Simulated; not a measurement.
Spin states of Ag(CO)(SeMe) (C₂H₃AgOSe), each relaxed with PBE-D4/def2-SVP. Electronic energies in the gas phase.

In the def2 sets Ag takes a core potential; there is no spin–orbit coupling. B3LYP takes the VWN-RPA correlation. Correlated methods freeze 12 core orbitals; core or outer-core shells of Ag, Se are correlated, in sets that lack core-valence functions. The rows differ in basis, and correlated rows in double-zeta sets carry the largest basis error.

Singlet geometry:

```tsv
atom	x (Å)	y (Å)	z (Å)
Ag1	0.827	0.744	-1.078
C2	0.694	2.493	-2.046
O3	0.591	3.502	-2.583
Se4	1.032	-1.374	0.064
C5	-0.567	-1.330	1.240
H6	-0.526	-0.474	1.936
H7	-0.553	-2.271	1.823
H8	-1.497	-1.290	0.644
```

Triplet geometry:

Cartesian coordinates in Å:
```
Ag -0.3738 0.0001 1.5904
C -0.8776 1.7151 2.7354
O -1.7510 2.0748 3.4290
Se 1.3604 -1.0967 0.0225
C 0.5207 -0.7387 -1.7049
H -0.5689 -0.9229 -1.6504
H 1.0003 -1.3636 -2.4805
H 0.6899 0.3320 -1.9415
```

Only these spin states were relaxed.

(1) Estimate which spin state lies lowest at each of these levels, and by how much: HF/def2-SVP; HF/def2-TZVP; PBE-D4/def2-TZVP; r2SCAN-D4/def2-TZVP; B97M-V/def2-TZVP; B3LYP-D4/def2-TZVP; r2SCAN0-D4/def2-TZVP; CCSD/def2-SVP.

Answers

(1) 
```tsv
level	triplet − singlet (kJ/mol)	lowest of these
HF/def2-SVP	196.1	singlet
HF/def2-TZVP	198.4	singlet
PBE-D4/def2-TZVP	229.0	singlet
r2SCAN-D4/def2-TZVP	230.9	singlet
B97M-V/def2-TZVP	230.7	singlet
B3LYP-D4/def2-TZVP	230.6	singlet
r2SCAN0-D4/def2-TZVP	231.9	singlet
CCSD/def2-SVP	252.4	singlet
```

Change of the triplet − singlet gap on mixing in exact exchange, in kJ/mol: r2SCAN to r2SCAN0 (25 % exact exchange) 1.0.

Time and hardware: 16 timed runs behind this (inputs of 8 atoms) took 2.3 s to 2 min of wall time each (median 10 s), on 4 threads of Arm Neoverse V1. Of these: PBE-D4/def2-TZVP single point (2 runs), 2.3 to 4.6 s each; r2SCAN-D4/def2-TZVP single point (2 runs), 4.9 to 11 s each; r2SCAN0-D4/def2-TZVP single point (2 runs), 6 to 13 s each; PBE-D4/def2-SVP relaxation (2 runs), 23 to 55 s each. The times give a sense of scale, and aren't a controlled comparison. The hosts were shared with other jobs. The program was a development build.
